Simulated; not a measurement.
Db IV, 102 electrons, occupied as [Rn] 5f14 6d2. Method: scalar-relativistic Kohn-Sham, r2SCAN, spin-polarised, spherical densities, finite nucleus; open shells are filled with parallel spins first (spin-orbit coupling, left out, can overturn this in heavy ions); meta-GGA in the generalised Kohn-Sham scheme; Fermi nuclear charge, rms radius 5.96 fm (estimated from 0.836 A^(1/3) + 0.57 fm); computed with a radial shooting solver on a logarithmic mesh with Libxc functionals.

Local quantities along the radius. ELF = 1/(1 + alpha^2) is the electron localisation function; alpha = (tau - tau_W)/tau_unif compares the Pauli kinetic energy density with that of the uniform gas (summed over spins); r v_xc is r times the local exchange-correlation potential of spin up (hartree bohr, multiplicative part alone). tau is taken from the large components.

r (bohr)	ELF	alpha	r v_xc
0.001383	0.999	0.02433	-0.2607
0.00161	0.999	0.02789	-0.2835
0.001874	0.999	0.03243	-0.3084
0.002182	0.999	0.03833	-0.3352
0.00252	0.998	0.04568	-0.3623
0.002934	0.997	0.05609	-0.3927
0.003415	0.995	0.07049	-0.4249
0.003976	0.992	0.09093	-0.4587
0.004629	0.986	0.1207	-0.4942
0.005388	0.973	0.1651	-0.5319
0.006273	0.949	0.2328	-0.5714
0.007303	0.898	0.3372	-0.6083
0.008502	0.802	0.4966	-0.6251
0.009897	0.654	0.7278	-0.5955
0.01152	0.490	1.021	-0.5481
0.01341	0.373	1.297	-0.5642
0.01562	0.335	1.410	-0.6501
0.01818	0.378	1.283	-0.6898
0.02116	0.490	1.020	-0.7813
0.02464	0.624	0.7759	-0.9028
0.02868	0.720	0.6242	-0.9901
0.03339	0.751	0.5750	-1.048
0.03887	0.712	0.6358	-1.080
0.04525	0.589	0.8345	-1.064
0.05268	0.427	1.158	-1.018
0.06084	0.349	1.367	-0.9782
0.07083	0.404	1.214	-1.125
0.08245	0.560	0.8863	-1.355
0.09599	0.680	0.6856	-1.500
0.1117	0.685	0.6776	-1.537
0.1301	0.552	0.9013	-1.437
0.1514	0.365	1.320	-1.304
0.1763	0.348	1.368	-1.331
0.2053	0.526	0.9486	-1.665
0.2389	0.684	0.6797	-1.855
0.2782	0.699	0.6564	-1.844
0.3238	0.557	0.8914	-1.640
0.377	0.332	1.419	-1.399
0.4389	0.313	1.483	-1.287
0.5109	0.521	0.9585	-1.675
0.5948	0.644	0.7436	-1.807
0.6925	0.613	0.7949	-1.742
0.8061	0.521	0.9588	-1.621
0.9385	0.462	1.079	-1.538
1.093	0.475	1.051	-1.499
1.272	0.519	0.9619	-1.460
1.469	0.529	0.9431	-1.389
1.71	0.471	1.059	-1.255
1.991	0.350	1.363	-1.044
2.318	0.215	1.908	-0.8220
2.698	0.118	2.730	-0.6455
3.141	0.059	4.005	-0.5263
3.656	0.024	6.400	-0.4138
4.257	0.007	11.93	-0.3038
4.955	0.001	27.19	-0.1966
5.769	0.000	78.17	-0.1066
6.716	0.000	292.1	-0.04637

On this mesh the ELF has minima near r = 0.016, 0.061, 0.18, 0.44, 0.94 bohr, which separate the shells, and maxima near 0.033 (0.75), 0.11 (0.69), 0.28 (0.70), 0.59 (0.64), 1.5 (0.53).

Time and hardware: the run behind this needed 0.36 s (wall time) on one thread of Intel Xeon Platinum 8488C. The host was shared with other jobs.
